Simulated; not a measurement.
C3H3CuO⁺, that is Cu(CO)(vinyl) with one electron fewer. Charge 1, multiplicity 2. Geometry r2SCAN-D4/def2-SVP, that of the neutral singlet; atoms count from 1.

```xyz
8

Cu   -0.401    0.034   -1.042
C    -1.631   -0.089   -2.358
O    -2.412   -0.163   -3.185
C     0.879    0.168    0.347
C     0.623   -0.066    1.651
H     1.924    0.455    0.134
H    -0.372   -0.360    2.016
H     1.391    0.021    2.436
```

Q: Estimate the Mulliken populations from the PBE0/def2-TZVP orbitals of the program.

A: 
```json
{"atom": "Cu1", "charge (e)": "0.29", "spin (α − β)": "0.53", "d electrons": "9.66"}
{"atom": "C2", "charge (e)": "0.23", "spin (α − β)": "-0.06", "d electrons": "–"}
{"atom": "O3", "charge (e)": "0.10", "spin (α − β)": "0.00", "d electrons": "–"}
{"atom": "C4", "charge (e)": "0.03", "spin (α − β)": "0.44", "d electrons": "–"}
{"atom": "C5", "charge (e)": "-0.30", "spin (α − β)": "-0.09", "d electrons": "–"}
{"atom": "H6", "charge (e)": "0.22", "spin (α − β)": "0.06", "d electrons": "–"}
{"atom": "H7", "charge (e)": "0.20", "spin (α − β)": "0.04", "d electrons": "–"}
{"atom": "H8", "charge (e)": "0.23", "spin (α − β)": "0.08", "d electrons": "–"}
```
Mulliken values and Mayer orders depend strongly on the basis.

Q: Where does the spin sit?

A: Summed by element: Cu 0.53, C 0.29, O 0.00, H 0.18, of 1 unpaired in all. Largest on single atoms: Cu1 0.53, C4 0.44, C5 -0.09.

Q: And the Mayer bond orders between bonded heavy atoms (over 0.3)?

A: Cu1–C2 0.74 (1.81 Å); Cu1–C4 0.71 (1.89 Å); C2–O3 2.52 (1.14 Å); C4–C5 2.01 (1.35 Å).
